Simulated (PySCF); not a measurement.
**3,3-dimethyl-1-pentene, C7H14**

Molfile (atoms numbered from 1):
```
C7H14
     RDKit          3D

 21 20  0  0  0  0  0  0  0  0999 V2000
   -1.8248    1.1691    1.0950 C   0  0  0  0  0  0  0  0  0  0  0  0
   -0.9557    0.1634    0.9858 C   0  0  0  0  0  0  0  0  0  0  0  0
   -0.2545   -0.3252   -0.2593 C   0  0  0  0  0  0  0  0  0  0  0  0
   -0.6250    0.4917   -1.4950 C   0  0  0  0  0  0  0  0  0  0  0  0
   -0.6644   -1.7879   -0.4827 C   0  0  0  0  0  0  0  0  0  0  0  0
    1.2711   -0.2865   -0.0136 C   0  0  0  0  0  0  0  0  0  0  0  0
    1.8653    1.0920    0.2257 C   0  0  0  0  0  0  0  0  0  0  0  0
   -2.2784    1.4232    2.0565 H   0  0  0  0  0  0  0  0  0  0  0  0
   -2.1216    1.7784    0.2373 H   0  0  0  0  0  0  0  0  0  0  0  0
   -0.7032   -0.4047    1.8916 H   0  0  0  0  0  0  0  0  0  0  0  0
   -1.6993    0.4054   -1.7185 H   0  0  0  0  0  0  0  0  0  0  0  0
   -0.0700    0.1272   -2.3734 H   0  0  0  0  0  0  0  0  0  0  0  0
   -0.3937    1.5595   -1.3699 H   0  0  0  0  0  0  0  0  0  0  0  0
   -0.4044   -2.4119    0.3870 H   0  0  0  0  0  0  0  0  0  0  0  0
   -0.1484   -2.2052   -1.3622 H   0  0  0  0  0  0  0  0  0  0  0  0
   -1.7492   -1.8730   -0.6476 H   0  0  0  0  0  0  0  0  0  0  0  0
    1.4921   -0.9354    0.8521 H   0  0  0  0  0  0  0  0  0  0  0  0
    1.7668   -0.7626   -0.8777 H   0  0  0  0  0  0  0  0  0  0  0  0
    2.9347    1.0195    0.4746 H   0  0  0  0  0  0  0  0  0  0  0  0
    1.7803    1.7364   -0.6624 H   0  0  0  0  0  0  0  0  0  0  0  0
    1.3601    1.6076    1.0571 H   0  0  0  0  0  0  0  0  0  0  0  0
  1  2  2  0
  2  3  1  0
  3  4  1  0
  3  5  1  0
  3  6  1  0
  6  7  1  0
  1  8  1  0
  1  9  1  0
  2 10  1  0
  4 11  1  0
  4 12  1  0
  4 13  1  0
  5 14  1  0
  5 15  1  0
  5 16  1  0
  6 17  1  0
  6 18  1  0
  7 19  1  0
  7 20  1  0
  7 21  1  0
M  END
```

The calculation used quadratic response CAM-B3LYP/aug-cc-pVDZ first hyperpolarisability, Taylor convention, gas phase (PySCF). Geometry: PBE0-D3(BJ)/def2-SVP.

(1) Give β for the processes computed.

(2) Which lowest excitations, dipole and polarisabilities go with it?

Results:

(1) In au, Taylor convention; the vector part is βᵢ = ⅓ Σⱼ (βᵢⱼⱼ + βⱼᵢⱼ + βⱼⱼᵢ); β∥ is 3/5 of the vector part along the dipole, the dipole points from − to +:
| process | λ (nm) | β vector norm | β∥ | β HRS | depolarisation ratio |
| --- | --- | --- | --- | --- | --- |
| static β(0;0,0) | ∞ | 66.2 | 17.4 | 27.3 | 5.05 |
| second harmonic β(−2ω;ω,ω) | 1907 | 70.2 | 18.9 | 29.0 | 5.04 |
| Pockels β(−ω;ω,0) | 1907 | 67.5 | 17.9 | – | – |
| second harmonic β(−2ω;ω,ω) | 1064 | 80.5 | 23.1 | 33.3 | 5.04 |
| Pockels β(−ω;ω,0) | 1064 | 70.5 | 19.1 | – | – |

(2) S1 6.62 eV (f = 0.039); S2 7.10 eV (f = 0.071); S3 7.12 eV (f = 0.260); dipole 0.38 D; isotropic α 88.3 au static, 88.5 au at 1907 nm, 89.0 au at 1064 nm, 89.2 au at 953.5 nm, 91.3 au at 532 nm.

The PySCF run behind this (21 atoms in its input) took 84 s (wall time) on one thread of Arm Neoverse V1, with a peak memory of 1.2 GiB. The host was shared, so the time is rough.
